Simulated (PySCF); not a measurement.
Cu(acnac)(C3H6), C8H14CuNO (singlet state).
Structure used (PBE0-D3(BJ)/def2-SVP), in Å, numbered top down from 1:
```
atom  x, y, z in Å
Cu1   -0.2649   -1.0257   -0.3046
O2     1.5552   -0.4544   -0.6524
C3     1.9264    0.7538   -0.5513
C4     3.3831    0.9997   -0.8543
C5     1.1216    1.8445   -0.1922
C6    -0.2600    1.8048    0.1124
C7    -0.9255    3.1245    0.4125
N8    -0.9866    0.7097    0.1174
H9     3.6777    2.0506   -0.7388
H10    3.9989    0.3728   -0.1911
H11    3.5960    0.6735   -1.8843
H12    1.6023    2.8225   -0.1512
H13   -0.2747    3.7710    1.0177
H14   -1.8766    2.9840    0.9469
H15   -1.1361    3.6597   -0.5276
H16   -1.9573    0.8925    0.3553
C17   -0.3881   -3.0096   -0.5509
C18   -1.6187   -2.5077   -0.1503
C19   -2.1472   -2.6062    1.2518
H20    0.2882   -3.4820    0.1701
H21   -0.1714   -3.1979   -1.6069
H22   -2.3682   -2.2985   -0.9253
H23   -2.6975   -1.6997    1.5460
H24   -2.8484   -3.4541    1.3415
H25   -1.3381   -2.7639    1.9804
```

Method used: PBE0-D3(BJ)/def2-SVP geometry optimisation, gas phase in PySCF 2.14.0.

(1) Which atoms are bound to Cu1, and at what distances?

(2) List the angles at Cu1.

(3) Describe the arrangement about Cu1 in numbers.

(4) What are the other bond lengths?

(5) Give some angles away from the centre.

(6) What are the rotational constants (commonest isotopes, rigid rotor)?

Answers

(1) 4 atoms: N8 1.926 Å, O2 1.939 Å, C17 2.003 Å, C18 2.013 Å. The nearest atom not counted as bound is H21, at 2.53 Å (others tie with it).

(2) 
| angle | degrees | distance of the outer atoms (Å) |
| --- | --- | --- |
| N8–Cu1–C17 | 153.7 | 3.83 |
| O2–Cu1–C18 | 149.5 | 3.81 |
| N8–Cu1–C18 | 113.2 | 3.29 |
| O2–Cu1–C17 | 109.1 | 3.21 |
| O2–Cu1–N8 | 97.2 | 2.90 |
| C17–Cu1–C18 | 40.4 | 1.39 |

(3) Angles from 40.4° to 153.7°; τ4 = (360° − α − β)/141° = 0.40 with α and β the two widest (0 for a square, 1 for a tetrahedron). Some of the bound atoms are bonded to each other.

(4) O2–C3 1.268 Å; C3–C4 1.508 Å; C3–C5 1.402 Å; C5–C6 1.415 Å; C6–C7 1.508 Å; C6–N8 1.314 Å; C17–C18 1.388 Å; C18–C19 1.502 Å. (A selection.)

(5) Cu1–O2–C3 122.8°, O2–C3–C4 115.0°, O2–C3–C5 126.4°, C4–C3–C5 118.6°, C3–C5–C6 126.4°, C5–C6–C7 116.7°, C5–C6–N8 124.3°, C7–C6–N8 119.0°, Cu1–N8–C6 122.9°, Cu1–C17–C18 70.2°.

(6) A = 1363, B = 637.9, C = 454.8 MHz: an asymmetric top.

Point group: C1 (no symmetry element, even within 0.4 Å). Charge 0, singlet. Whether it is a minimum is left open (no frequencies).

Hardware: an Intel Xeon Platinum 8488C with 2 threads, shared host. Cost: 11 min wall, 25 min CPU, 1.7 GiB resident at most. These figures are those of the optimisation.
